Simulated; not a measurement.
A set of 12 reactions (ligand exchange), with CCSD(T)/CBS values in kJ/mol:

| reaction | ΔE |
| --- | --- |
| `[CH3][GeH]([SiH3])[SH]` + PH₃ → `[CH3][GeH]([SiH3])[PH2]` + H₂S | 20.6 |
| `NB(O)F` + CH₃OH → `COB(N)O` + H–F | 11.9 |
| `NB(F)[CH2][GeH3]` + `C[SiH2]O` → `C[SiH2]OB(N)F` + `[CH3][GeH3]` | -112.0 |
| `COB(C)[SeH]` + H–F → `CB(F)[SeH]` + CH₃OH | 4.8 |
| `C[O][Mg][Cl]` + HBr → `[Cl][Mg][Br]` + CH₃OH | -86.7 |
| `CO[SiH]([SiH3])Cl` + `BO` → `BO[SiH]([SiH3])Cl` + CH₃OH | 15.0 |
| `C[SiH2]OB(O)O` + `C[SiH2][TeH]` → `C[SiH2][Te]B(O)O` + `C[SiH2]O` | 89.0 |
| `B[SiH](O)[SiH3]` + `CC[TeH]` → `CC[Te][SiH3]` + `B[SiH2]O` | -57.7 |
| `C[Se][Ti]([Cl])([Cl])[Cl]` + NH₃ → `[NH2][Ti]([Cl])([Cl])[Cl]` + `C[SeH]` | 38.5 |
| `C[O][SnH2][SeH]` + CH₃SH → `C[O][SnH2][S]C` + H₂Se | 25.5 |
| `[BH2][AlH][CH2]OC` + `SBS` → `BSBS` + `CO[CH2][AlH2]` | -115.7 |
| `C[SiH](F)Br` + NH₃ → `N[SiH](F)Br` + CH₄ | -64.1 |

Calculated with an electronic-structure code (gas phase, PBE0-D4/def2-TZVP geometries, no zero-point term in ΔE). CBS: MP2 limit from def2 TZ/QZ plus the TZ coupled-cluster correction, frozen cores. This one scheme is used for every species. DFT in def2-TZVPP. B3LYP here is the variant with VWN-RPA as its local correlation; programs differ in this. Elements past krypton have def2 core potentials. For Br, Ge, Mg, Se, Sn, Te, Ti outer-core shells are correlated without core-valence functions, which leaves a few kJ/mol of doubt a bond. Scalar relativity is left out up to krypton. One conformer a species, not always the lowest.

(1) Give the mean, mean absolute and largest difference (level minus CCSD(T)/CBS, kJ/mol) for: r2SCAN-D4, ωB97X-V, ωB97M-V, B2PLYP, PBE, PBE0, B3LYP, HF/def2-TZVPP, MP2/def2-TZVPP, SCS-MP2/def2-TZVPP, CCSD/def2-TZVPP, CCSD(T)/def2-TZVPP, SCS-MP2/def2-QZVPP, CCSD/CBS(def2). (Best estimate.)

The largest T1 diagnostic in the set is 0.025, for `[NH2][Ti]([Cl])([Cl])[Cl]` (customary mark 0.02).

CCSD(T)/CBS is a level of theory with its own doubt, and the functionals carry their triple-zeta basis error, so these figures describe this set and don't rank the functionals.

Answers

(1) Computed: 
```
             level  mean  mean absolute  largest
         r2SCAN-D4   1.4            5.2     17.3
           ωB97X-V  -1.3            5.3    -20.9
           ωB97M-V  -1.1            4.5    -16.2
            B2PLYP  -0.1            4.1    -11.5
               PBE   2.9            7.8     25.1
              PBE0   0.4            5.9     13.1
             B3LYP  -0.6            7.2    -19.2
     HF/def2-TZVPP  -7.8           18.7    -39.6
    MP2/def2-TZVPP  -0.4            4.5     17.3
SCS-MP2/def2-TZVPP  -1.2            3.8    -12.5
   CCSD/def2-TZVPP  -1.2            4.4    -17.0
CCSD(T)/def2-TZVPP   0.3            2.1      5.0
SCS-MP2/def2-QZVPP  -1.4            3.8    -13.5
    CCSD/CBS(def2)  -1.4            3.1    -13.5
```

Wall times of runs on species here (2 to 13 atoms): PBE0-D4/def2-TZVPP single point (42 runs), 0.15 to 12 s each on 2 to 4 threads, plus one NVIDIA H100 GPU for 5 of the runs; wB97X-V/def2-TZVPP single point (42 runs), 0.4 to 18 s each on 2 to 4 threads, plus one NVIDIA H100 GPU for 5 of the runs; MP2/def2-QZVPP single point (30 runs), 4.7 to 54 s each on 2 to 4 threads, plus one NVIDIA H100 GPU for 6 of the runs; PBE0-D4/def2-TZVP vibrational analysis (33 runs), 1.2 s to 7.6 min each on 2 to 4 threads, plus one NVIDIA H100 GPU for one of the runs. They ran on various AMD EPYC, Arm Neoverse and Intel Xeon processors (where recorded). Some hosts and some GPUs were shared, so the times are rough. The program was a development build.
